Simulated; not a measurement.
Correlation energies from several functionals, in hartree. Species: Te+ [Kr] 4d10 5s2 5p3; I2+ [Kr] 4d10 5s2 5p3; As [Ar] 3d10 4s2 4p3. All-electron calculation, non-relativistic Kohn-Sham, r2SCAN, spin-polarised, spherical densities, point nucleus; meta-GGA in the generalised Kohn-Sham scheme. Program: a radial shooting solver on a logarithmic mesh with Libxc functionals. Every spin shell is full or empty, so the densities are truly spherical. Functionals are evaluated on that one density, not self-consistently.

functional      Te+      I2+       As
PW92        -4.8962  -4.9533  -2.9280
PZ          -4.8929  -4.9500  -2.9223
Chachiyo    -4.8312  -4.8883  -2.8829
PBE         -2.7359  -2.7634  -1.5601
PBEsol      -3.0949  -3.1257  -1.7862
LYP         -2.5811  -2.6045  -1.5569
P86         -3.1025  -3.1342  -1.7743
AM05        -4.5664  -4.6216  -2.7032
TPSS        -2.7367  -2.7641  -1.5628
revTPSS     -2.7693  -2.7959  -1.5879
SCAN        -2.7286  -2.7559  -1.5687
B95         -3.3358  -3.3837  -1.8599

Cost: 3 timed runs behind this needed 0.2 to 0.23 s of wall time each, on one thread (processor not recorded).
